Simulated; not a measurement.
A nudged elastic band was laid between two geometries of C$_{2}$H$_{6}$BN (10 atoms, charge 0, multiplicity 1).

The calculation used RKS B3LYP-D4/6-31G.

| Item | Value |
| --- | --- |
| movable images | 7 |
| climbing image | yes |
| spring | 5.0 eV/Å² |
| optimiser | quadratic models (default) |
| start path | through a guess of the saddle point |
| force threshold | 0.05 eV/Å |
| iteration limit | 60 |
| end points | relaxed |

Initial state:

```xyz
10
Properties=species:S:1:pos:R:3
B 0.809 1.561 -0.611
C -0.377 1.099 -0.011
N -0.807 -0.198 0.310
C 0.119 -1.297 0.102
H 1.724 2.018 -1.182
H -1.106 1.883 0.214
H -1.453 -0.289 1.080
H 1.060 -1.179 0.672
H 0.379 -1.356 -0.964
H -0.347 -2.243 0.390
```

Final state:

```xyz
10
Properties=species:S:1:pos:R:3
B 0.899 0.810 -0.411
C -0.515 1.074 -0.225
N -0.836 -0.359 0.264
C 0.688 -0.727 0.089
H 1.866 1.404 -0.770
H -1.342 1.771 -0.279
H -1.164 -0.449 1.232
H 1.088 -1.051 1.058
H -1.456 -0.917 -0.333
H 0.772 -1.556 -0.625
```

What changes between the two ends?

Bonds broken: C4–H9. Bonds formed: B1–C4, N3–H9.

What energy profile does the band end with?

It converged. The highest image is number 4 of 0 to 8, 332.0 kJ/mol above the first end and 345.5 kJ/mol above the last; the last end lies 13.5 kJ/mol below the first. Neighbouring images differ by up to 2.0 eV, so the band resolves the path poorly. A vibrational analysis at the climbing image gives one clearly imaginary mode, 1872i cm⁻¹: a first-order saddle point. The orbitals stay closed-shell, which can raise the energy where a bond breaks towards radicals; this wasn't checked here. Limits of this set-up: no polarisation functions.

```tsv
image	path coordinate (Å)	energy (kJ/mol)	C4–H9 (Å)	B1–C4 (Å)	N3–H9 (Å)
0	0.00	0.0	1.10	3.03	2.09
1	0.57	4.9	1.10	2.79	2.08
2	1.14	27.0	1.10	2.52	2.02
3	1.70	143.3	1.10	2.28	1.73
4	2.27	332.0	1.30	2.09	1.27
5	2.79	167.0	1.69	1.87	1.04
6	3.31	32.7	2.00	1.69	1.02
7	3.83	-6.3	2.15	1.64	1.02
8	4.35	-13.5	2.19	1.63	1.03
```

What is the geometry of the highest image?


```xyz
10
Properties=species:S:1:pos:R:3:forces:R:3
B 0.848 0.963 -0.517 0.00 -0.01 0.00
C -0.468 1.114 0.020 0.01 0.02 -0.01
N -0.941 -0.258 0.241 -0.01 -0.03 0.00
C 0.410 -1.002 0.043 0.02 -0.01 0.01
H 1.907 1.273 -0.927 0.00 0.00 0.00
H -1.174 1.925 0.131 0.00 0.00 0.01
H -1.580 -0.498 1.001 0.00 0.00 0.00
H 1.180 -0.614 0.734 -0.01 0.01 0.00
H -0.541 -0.813 -0.828 0.00 0.02 0.00
H 0.359 -2.090 0.101 0.00 0.00 -0.01
```

Run time: 4.7 min on 1 thread of Intel(R) Xeon(R) Processor @ 2.70GHz, on a shared host, peak memory 0.12 GiB.
